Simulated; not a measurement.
`OB(O)[Te]C(F)(F)F` + `C[SiH3]` → `OB(O)[TeH]` + `C[SiH2]C(F)(F)F`  (redistribution)

Isolated molecules relaxed with PBE0-D4/def2-TZVP; ΔE leaves out vibrations. CCSD(T)/CBS is the MP2 limit (def2-TZVPP, def2-QZVPP) plus CCSD(T) − MP2 in def2-TZVPP, frozen cores. This one scheme is used for every species. DFT in def2-TZVPP. B3LYP here is the variant with VWN-RPA as its local correlation; programs differ in this. def2 core potentials past Kr. For Te outer-core shells are correlated without core-valence functions, which leaves a few kJ/mol of doubt a bond. Each species was taken in one conformer, which may not be the lowest.

Q: Is it downhill or uphill in electronic energy at CCSD(T)/CBS, and by how much? (Best estimate.)

A: the program gave: Downhill: ΔE = -5.0 kcal/mol.

Q: What do these levels give: r2SCAN-D4, ωB97X-V, PBE, B3LYP, SCS-MP2/def2-TZVPP, CCSD/def2-TZVPP? (An estimate is asked.)

A: Computed: r2SCAN-D4 -4.7, ωB97X-V -5.0, PBE -4.5, B3LYP -5.2, SCS-MP2/def2-TZVPP -5.0, CCSD/def2-TZVPP -5.9 kcal/mol.

Largest T1 diagnostic among the species: 0.013.

From PBE to PBE0 (25 % exact exchange), in def2-TZVPP and without D4, ΔE moves by −1.0 kcal/mol. The D4 term adds +1.0 kcal/mol with B3LYP and +0.5 kcal/mol with PBE0; it sums over pairs of atoms, weighted by their polarisabilities, and B3LYP, whose exchange is more repulsive, gets the larger term. In def2-TZVPP, CCSD(T) changes the Hartree–Fock value by +2.7 kcal/mol (the triples alone add +0.7 kcal/mol) and MP2 changes it by +3.1 kcal/mol.

Wall times of runs on species here (7 to 11 atoms): PBE0-D4/def2-TZVPP single point (4 runs), 0.7 to 3.3 s each on 2 to 4 threads, plus one NVIDIA H100 GPU for one of the runs; PBE0-D4/def2-TZVP vibrational analysis (3 runs), 18 s to 3.1 min each on 2 to 4 threads. They ran on various AMD EPYC and Arm Neoverse processors (where recorded). Some hosts and some GPUs were shared with other jobs. The program was a development build.
